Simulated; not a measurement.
Program: an electronic-structure code. Geometries: PBE0-D4/def2-TZVP. ΔE: electronic, gas phase. CCSD(T)/CBS is the MP2 limit (def2-TZVPP, def2-QZVPP) plus CCSD(T) − MP2 in def2-TZVPP, frozen cores. This one scheme is used for every species. DFT in def2-TZVPP. B3LYP here is the variant with VWN-RPA as its local correlation; programs differ in this. One conformer a species, not always the lowest.

Consider the ligand exchange at the Si–O bond: `CO[SiH3]` + `OB(Cl)CF` → `FCB(Cl)O[SiH3]` + CH₃OH.

```tsv
level	ΔE (kJ/mol)	difference from CCSD(T)/CBS
PBE-D4	-8.5	4.9
r2SCAN-D4	-9.7	3.7
PBE0-D4	-10.6	2.8
B3LYP-D4	-12.1	1.3
ωB97M-V	-10.3	3.1
PBE	-6.7	6.7
r2SCAN	-9.1	4.3
B3LYP	-9.3	4.1
MP2/def2-TZVPP	-11.3	2.1
SCS-MP2/def2-TZVPP	-11.8	1.6
CCSD/def2-TZVPP	-11.9	1.5
CCSD(T)/def2-TZVPP	-11.5	1.9
HF/def2-QZVPP	-15.2	-1.8
MP2/def2-QZVPP	-12.5	0.9
SCS-MP2/def2-QZVPP	-13.0	0.4
HF/CBS(def2)	-15.2	-1.8
CCSD(T)/CBS	-13.4	0
```

Largest T1 diagnostic among the species: 0.012.

In def2-TZVPP, CCSD(T) changes the Hartree–Fock value by +3.2 kJ/mol (the triples alone add +0.4 kJ/mol) and MP2 changes it by +3.5 kJ/mol.

CCSD(T)/CBS has its own doubt, a few kJ/mol and more with outer-core shells, so smaller differences from it don't rank the levels.

Wall-clock times of runs on species here (6 to 11 atoms): PBE-D4/def2-TZVPP single point (4 runs), 1.4 to 2.5 s each on 2 to 4 threads; CCSD(T)/def2-QZVPP single point, 87 s on 2 threads. The processor was Arm Neoverse V2 (where recorded). Some hosts were shared, so the times are rough. The program was a development build.
